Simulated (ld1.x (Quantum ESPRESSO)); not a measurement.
# Er: ultrasoft pseudisation with PW91, fully relativistic reference atom.

ld1.x (Quantum ESPRESSO) 7.5 input, shortened:

```
&input
   title='Er', zed=68., rel=2, dft='PW91', iswitch=3,
   config='[Xe] 4f12 5d0 6s0.5 6p0', rel_dist='average'
 /
 &inputp
   pseudotype=3, tm=.true., lloc=-1, rcloc=2.00,
   nlcc=.false.,
   which_augfun='PSQ', rmatch_augfun_nc=.true.
 /
8
5S  1  0   2.00   0.00  1.60  1.70  0.0
6S  2  0   0.50   0.00  1.60  1.70  0.0
5P  2  1   6.00   0.00  1.95  2.25  0.0
6P  3  1   0.00   0.00  1.95  2.25  0.0
5D  3  2   0.00   0.00  1.95  2.40  0.0
5D  3  2   0.00   1.85  1.95  2.40  0.0
4F  4  3  12.00   0.00  0.50  0.70  0.0
4F  4  3   0.00  -0.55  0.50  0.70  0.0
 &test
   configts(1)='4f12 5s2 5p6 5d0 6s0.5 6p0'
 /
```

Open shells are filled in proportion to 2j + 1 (rel_dist='average').

Q: Does the generator finish with these settings?

A: No. ld1.x (Quantum ESPRESSO) 7.5 stopped with "chargeps: negative rho": the spherical valence density built from the smooth waves and the augmentation charge turned negative at some radius.

Time and hardware: the run behind this lasted 0.23 s of wall time on one thread (processor not recorded).
